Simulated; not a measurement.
Ionisation ladder of cadmium, from Cd to Cd21+. Each ion is in the ground configuration listed by NIST, and IE = E(next ion) - E(this ion). All-electron calculation, scalar-relativistic Kohn-Sham, PBEsol, spin-polarised, spherical densities, finite nucleus; open shells are filled with parallel spins first (spin-orbit coupling, left out, can overturn this in heavy ions); Fermi nuclear charge, rms radius 4.6087 fm. Program: a radial shooting solver on a logarithmic mesh with Libxc functionals.

species      configuration  E (hartree)  IE, Delta-SCF (eV)  -e(HOMO) (eV)     HOMO  <r> HOMO (bohr)  IE, NIST (eV)       kind  error (eV)
Cd           [Kr] 4d10 5s2  -5591.92475               9.046          5.700       5s             2.88          8.994       exp.      +0.052
Cd+          [Kr] 4d10 5s1  -5591.59231              17.359         13.538    5s up             2.62         16.908       exp.      +0.450
Cd2+             [Kr] 4d10  -5590.95439              37.802         30.439       4d             1.25          37.47       exp.      +0.334
Cd3+              [Kr] 4d9  -5589.56518              53.390         45.400  4d down             1.20             51     theory      +2.390
Cd4+              [Kr] 4d8  -5587.60313              70.099         61.583  4d down             1.15             68     theory      +2.199
Cd5+              [Kr] 4d7  -5585.02705              87.762         78.797  4d down             1.12             87     theory      +0.762
Cd6+              [Kr] 4d6  -5581.80187              106.24         96.893  4d down             1.08            105     theory        +1.2
Cd7+              [Kr] 4d5  -5577.89763              131.32         121.19    4d up             1.05            130     theory        +1.2
Cd8+              [Kr] 4d4  -5573.07172              152.12         141.63    4d up             1.02            150     theory        +2.1
Cd9+              [Kr] 4d3  -5567.48129              173.63         162.80    4d up            0.994            173     theory        +0.6
Cd10+             [Kr] 4d2  -5561.10034              195.79         184.65    4d up            0.971            195     theory        +0.8
Cd11+             [Kr] 4d1  -5553.90508              218.53         207.11    4d up            0.949            218     theory        +0.5
Cd12+                 [Kr]  -5545.87421              308.14         295.67       4p            0.856            305     theory        +3.1
Cd13+    [Ar] 3d10 4s2 4p5  -5534.55040              333.35         320.83  4p down            0.845            329     theory        +4.3
Cd14+    [Ar] 3d10 4s2 4p4  -5522.30020              358.45         346.05  4p down            0.833            358     theory        +0.5
Cd15+    [Ar] 3d10 4s2 4p3  -5509.12728              391.73         378.47    4p up            0.821            385     theory        +6.7
Cd16+    [Ar] 3d10 4s2 4p2  -5494.73147              418.51         405.24    4p up            0.811            421     theory        -2.5
Cd17+    [Ar] 3d10 4s2 4p1  -5479.35142              445.10         431.99    4p up            0.801          452.6  semi-emp.        -7.5
Cd18+        [Ar] 3d10 4s2  -5462.99434              517.77         504.58       4s            0.765            513     theory        +4.8
Cd19+        [Ar] 3d10 4s1  -5443.96663              548.92         535.54    4s up            0.757          546.2  semi-emp.        +2.7
Cd20+            [Ar] 3d10  -5423.79405              965.46         933.26       3d            0.325            963     theory        +2.5
Cd21+             [Ar] 3d9  -5388.31395              1031.3         998.44  3d down            0.320           1026     theory        +5.3

Reference values: NIST Atomic Spectra Database (exp. = measured, semi-emp. = semi-empirical, theory = theoretical value adopted there). Errors are taken from the NIST values before rounding. The ionisation energy per charge of the ion left behind rises most, in proportion, at Cd20+ ([Ar] 3d10), from 27.446 to 45.974 eV. Against the entries that are not theoretical the mean signed error is +0.6 % and the largest +2.7 %. Open shells are spherical and high-spin; term and fine-structure splittings are not resolved.

Time and hardware: 23 timed runs behind this took 0.14 to 0.23 s of wall time each (median 0.18 s), on one thread (processor not recorded).
